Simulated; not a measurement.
Reaction (ligand exchange at the Si–N bond): `BN([SiH3])CC=C` + `OB[SiH3]` → `[SiH3]BO[SiH3]` + `BNCC=C`

Gas-phase electronic energies from the program, PBE0-D4/def2-TZVP geometries. CBS: MP2 limit from def2 TZ/QZ plus the TZ coupled-cluster correction, frozen cores. One conformer a species, not always the lowest.

```tsv
species	CCSD(T)/CBS(def2) energy (Eh)
`BN([SiH3])CC=C`	-488.76701
`OB[SiH3]`	-392.07510
`[SiH3]BO[SiH3]`	-682.38605
`BNCC=C`	-198.47355
```

Work out ΔE.

ΔE = (-682.38605) + (-198.47355) − (-488.76701) − (-392.07510) = -0.01749 Eh = -45.9 kJ/mol.

Largest T1 diagnostic among the species: 0.014.

In def2-TZVPP, CCSD(T) changes the Hartree–Fock value by +23.1 kJ/mol (the triples alone add +3.5 kJ/mol) and MP2 changes it by +25.5 kJ/mol. The D4 term adds +9.9 kJ/mol with B3LYP and +5.5 kJ/mol with PBE0; it sums over pairs of atoms, weighted by their polarisabilities, and B3LYP, whose exchange is more repulsive, gets the larger term.

B3LYP here is the variant with VWN-RPA as its local correlation; programs differ in this.

Wall times of runs on species here (8 to 16 atoms): PBE0-D4/def2-TZVPP single point (4 runs), 1.9 to 4.3 s each; CCSD(T)/def2-TZVPP single point (4 runs), 23 s to 9.7 min each. They ran on 2 to 4 threads of various AMD EPYC and Arm Neoverse processors. The hosts were shared, and the program was a development build.
